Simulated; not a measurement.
Results of a calculation; reference values are marked as such.
Ra15+, configuration [Xe] 4f14 5d5 (the NIST ground configuration). Code: a radial shooting solver on a logarithmic mesh with Libxc functionals. Model: scalar-relativistic Kohn-Sham, LB94 model potential, spin-polarised, spherical densities, finite nucleus; open shells are filled with parallel spins first (spin-orbit coupling, left out, can overturn this in heavy ions); Fermi nuclear charge, rms radius 5.7211 fm.

Radial electron density D(r) = 4 pi r^2 rho(r):

```
   r/bohr * D(r) (the largest magnitude, 170, reaches the edge; | marks zero)
 0.001921 |            *
   0.0022 |              *
 0.002521 |                 *
 0.002888 |                    *
 0.003309 |                       *
 0.003761 |                         *
 0.004309 |                             *
 0.004936 |                                *
 0.005656 |                                  *
 0.006479 |                                     *
 0.007423 |                                      *
 0.008505 |                                       *
 0.009744 |                                        *
  0.01116 |                                       *
  0.01269 |                                      *
  0.01454 |                                    *
  0.01665 |                                   *
  0.01908 |                                   *
  0.02186 |                                    *
  0.02504 |                                       *
  0.02869 |                                           *
  0.03287 |                                                *
  0.03766 |                                                    *
   0.0428 |                                                      *
  0.04904 |                                                      *
  0.05618 |                                                   *
  0.06437 |                                              *
  0.07375 |                                           *
  0.08449 |                                           *
   0.0968 |                                              *
   0.1109 |                                                  *
   0.1271 |                                                    *
   0.1444 |                                                 *
   0.1654 |                                          *
   0.1895 |                                  *
   0.2172 |                              *
   0.2488 |                               *
    0.285 |                                  *
   0.3266 |                                   *
   0.3741 |                                *
   0.4286 |                        *
   0.4872 |                 *
   0.5582 |            *
   0.6395 |          *
   0.7326 |        *
   0.8394 |      *
   0.9616 |    *
    1.102 |  *
    1.262 |*
    1.446 |*
    1.644 *
    1.883 *
    2.157 *
    2.472 *
    2.832 *
```

D(r) has 4 maxima, at r = 0.00936, 0.0449, 0.126, 0.314 bohr, and minima at 0.0185, 0.0799, 0.226 bohr, inside which lie 1.85, 10.92, 30.31 electrons.

Time and hardware: the calculation behind this took 0.44 s of wall time on one thread (processor not recorded).
